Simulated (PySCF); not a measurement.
Intended: disodium (Na2), singlet, at a GFN2-xTB geometry (such geometries of metal compounds can be far from the true shape), BHANDHLYP/6-31G, TDA run with PySCF.

The PySCF input:
```python
from pyscf import gto, scf, dft, tdscf

mol = gto.Mole()
mol.atom = '''
    Na   -0.000000   -0.000000   -1.366349
    Na    0.000000    0.000000    1.366349
'''
mol.basis = '6-31g'
mol.charge = 0
mol.spin = 0
mol.verbose = 4
mol.build()

mf = dft.RKS(mol)
mf.xc = 'bhandhlyp'
mf.max_cycle = 2
mf.kernel()
td = mf.TDA()
td.nstates = 5
td.kernel()
td.analyze()
```

It wrote (shortened):

```
eigh level_shift = 0
eigh max_cycle = 100

WARN: Ground state SCF is not converged

Excitation energies (eV)
[2.46472087 2.92524108 2.92524108 3.2865425  3.48300407]

** Singlet excitation energies and oscillator strengths **
Excited State   1:      2.46472 eV    503.04 nm  f=0.9792
      11 -> 12        0.70128
Excited State   2:      2.92524 eV    423.84 nm  f=0.8239
      11 -> 13        0.70198
Excited State   3:      2.92524 eV    423.84 nm  f=0.8239
      11 -> 14       -0.70198
Excited State   4:      3.28654 eV    377.25 nm  f=0.0000
      11 -> 15       -0.69821
      11 -> 19        0.11173
Excited State   5:      3.48300 eV    355.97 nm  f=0.0000
      11 -> 16       -0.58220
      11 -> 17        0.39992

** Transition electric dipole moments (AU) **
state          X           Y           Z        Dip. S.      Osc.
  1         0.0000     -0.0000      4.0270     16.2166      0.9792
  2         3.3463     -0.5468     -0.0000     11.4966      0.8239
  3        -0.5468     -3.3463     -0.0000     11.4966      0.8239
  4        -0.0000      0.0000      0.0000      0.0000      0.0000
  5        -0.0000      0.0000     -0.0000      0.0000      0.0000

** Transition velocity dipole moments (imaginary part, AU) **
state          X           Y           Z        Dip. S.      Osc.
  1         0.0000     -0.0000      0.2282      0.0521      0.3831
  2         0.2668     -0.0436      0.0000      0.0731      0.4534
  3        -0.0436     -0.2668     -0.0000      0.0731      0.4534
  4        -0.0000     -0.0000      0.0000      0.0000      0.0000
  5        -0.0000      0.0000      0.0000      0.0000      0.0000

** Transition magnetic dipole moments (imaginary part, AU) **
state          X           Y           Z
  1        -0.0000     -0.0000     -0.0000
  2        -0.0000     -0.0000     -0.0000
  3        -0.0000      0.0000     -0.0000
  4        -0.0000      0.0000     -0.0000
  5        -0.1880     -0.1439      0.0000
```

What went wrong, and how is it mended?

The response ran on an unconverged SCF. The run doesn't converge: `WARN: Ground state SCF is not converged`. Mend: converge the SCF first.
```diff
 mf.xc = 'bhandhlyp'
-mf.max_cycle = 2
 mf.kernel()
```
The mended run converges to -324.53757 Eh.
